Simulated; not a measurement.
Basis-set extrapolation for CH$_{4}$BFO$_{2}$, SMILES `OB(O)CF` (PBE0-D4/def2-TZVP geometry, frozen core). Multiplicity 1, RHF reference.

|  | def2-TZVPP | def2-QZVPP |
| --- | --- | --- |
| HF | -314.291951 | -314.306591 |
| MP2 correlation | -0.991092 | -1.072542 |
| CCSD(T) correlation | -1.046036 | not run |

Energies in hartree. Use E(X) = E(∞) + A·exp(−7.88·√X) for Hartree–Fock and E(X) = E(∞) + B·X^(−2.97) for correlation, with X = 3 and 4, and add CCSD(T) minus MP2 of the smaller set to the MP2 limit.

Q: What is the CCSD(T) energy at the basis-set limit?

A: HF limit: -314.306591 + (-0.014640) × 0.13774 = -314.30861. MP2 limit: -1.072542 + (-0.081450) × 0.74074 = -1.13288. Higher-order term: -1.046036 − (-0.991092) = -0.05494. Total: -315.49643 hartree, 416.0 kJ/mol below CCSD(T)/def2-TZVPP.

Wall times of runs on this molecule (9 atoms): PBE0-D4/def2-TZVPP single point, 3.3 s; CCSD(T)/def2-TZVPP single point, 2.3 min. They ran on 2 threads of Arm Neoverse V1. The hosts were shared, and the program was a development build.
